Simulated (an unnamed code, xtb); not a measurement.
PBE against PBE0 for C4H8Si, multiplicity 1. Each level is taken at its own relaxed geometries (xtb for GFN2-xTB; the unnamed code for the rest; where no basis is named, def2-TZVP; DFT functionals carry a dispersion term only where D3 is named).

The structure compared is the lowest at PBE0 among those that both levels reach and that pass the checks made (modes over 15 cm⁻¹, clear bonding, no singlet with degenerate open orbitals and, where defined, T1 under 0.022 for singlets or 0.03 for open shells and <S²> within 0.1 of the pure value). Its geometry at PBE0:

```xyz
13

C      1.8119     0.1810    -0.5190
C     -0.0997     0.6693     1.1150
C     -0.6962    -0.6393    -0.7117
Si    -1.7617    -0.0338     0.7319
C      0.4180     0.1166    -0.0004
H      2.2306    -0.8262    -0.6149
H      1.8265     0.6211    -1.5214
H      2.4606     0.7697     0.1317
H      0.4360     1.2717     1.8386
H     -0.5158    -1.7146    -0.7939
H     -0.9240    -0.2519    -1.7086
H     -2.8697     0.9092     0.4068
H     -2.3167    -1.0727     1.6458
```
Charge 0, spin multiplicity 1.

```json
[
 {"quantity": "C1=[SiH]CCC1 (C1) above CC1=C[SiH2]C1 (Cs) (kcal/mol)", "GFN2-xTB": "8.4", "PBE": "11.3", "PBE0": "12.7", "PBE − PBE0": "-1.3"},
 {"quantity": "C[C@H]1CC1=[SiH2] (C1) above CC1=C[SiH2]C1 (Cs) (kcal/mol)", "GFN2-xTB": "20.4", "PBE": "36.2", "PBE0": "39.0", "PBE − PBE0": "-2.8"},
 {"quantity": "CC1=C(C)[SiH2]1 (C2v) above CC1=C[SiH2]C1 (Cs) (kcal/mol)", "GFN2-xTB": "22.2", "PBE": "14.9", "PBE0": "16.3", "PBE − PBE0": "-1.4"},
 {"quantity": "C[SiH]=C1CC1 (Cs) above CC1=C[SiH2]C1 (Cs) (kcal/mol)", "GFN2-xTB": "-", "PBE": "28.0", "PBE0": "30.7", "PBE − PBE0": "-2.8"},
 {"quantity": "C[C@@H]1[C][C@H]1[SiH3] (C1) above CC1=C[SiH2]C1 (Cs) (kcal/mol)", "GFN2-xTB": "63.1", "PBE": "83.0", "PBE0": "83.9", "PBE − PBE0": "-0.8"},
 {"quantity": "shortest C–C bond (Å)", "GFN2-xTB": "1.340", "PBE": "1.359", "PBE0": "1.348", "PBE − PBE0": "+0.011"},
 {"quantity": "longest C–C bond (Å)", "GFN2-xTB": "1.511", "PBE": "1.531", "PBE0": "1.523", "PBE − PBE0": "+0.008"},
 {"quantity": "mean C–H bond (Å)", "GFN2-xTB": "1.088", "PBE": "1.099", "PBE0": "1.092", "PBE − PBE0": "+0.008"},
 {"quantity": "mean C–Si bond (Å)", "GFN2-xTB": "1.904", "PBE": "1.883", "PBE0": "1.869", "PBE − PBE0": "+0.013"},
 {"quantity": "mean Si–H bond (Å)", "GFN2-xTB": "1.463", "PBE": "1.501", "PBE0": "1.491", "PBE − PBE0": "+0.010"},
 {"quantity": "highest mode (cm⁻¹)", "GFN2-xTB": "3070", "PBE": "3121", "PBE0": "3210", "PBE − PBE0": "-90"},
 {"quantity": "harmonic zero-point energy (kcal/mol)", "GFN2-xTB": "63.46", "PBE": "62.98", "PBE0": "65.06", "PBE − PBE0": "-2.09"}
]
```

A dash: that level gave no like point that passes the checks.

Energy differences are electronic, without zero-point terms. The ab initio and DFT runs are restricted. Only some starts were tried; other isomers or loose complexes may lie lower. Modes are matched by rank, not by symmetry. 

PBE0 is itself an approximate functional, so these are differences between two approximations. Differences are taken before rounding.
The multiplicity was held at 1; other spin states were not compared, and one may lie lower.
Bonds are judged by distance (1.2 times the sum of covalent radii, 1.32 for bridging hydrogen, 1.5 where pieces are held stiffly; atoms across a flat four-ring of two O, N, S or halogen bridges, and doubly bridged s-block atoms, are not joined).
